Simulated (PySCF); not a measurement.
Ac⁺: ionisation energy

Ac⁺ [Rn] 7s2 → Ac²⁺ [Rn] 7s1 [7s1/2^1, M_J = 1/2], as a difference of total energies. Calculation: PySCF 2.14, in dyall-v3z (33s29p20d13f2g, 329 functions); the two-component X2C-1e Hamiltonian. Correlated levels: [Kr] 4d10 4f14 frozen; the 240 highest virtual spinors dropped. "Screened" scales the spin-orbit matrix elements by Boettger's factors to mimic the two-electron term; Breit and QED terms are absent.

| method | ionisation energy (eV) |
| --- | --- |
| GHF (spin-free) | 10.535 |
| GMP2 (spin-free) | 11.725 |
| GHF (screened spin-orbit) | 10.539 |
| GMP2 (screened spin-orbit) | 11.721 |

Task: How much does correlation contribute at GMP2 (screened spin-orbit)?

Result: 11.721 − (10.539) = 1.182 eV, measured against GHF (screened spin-orbit).

For comparison: 11.75 ± 0.03 eV (semi-empirical (NIST evaluation); NIST Atomic Spectra Database, ionization energies).
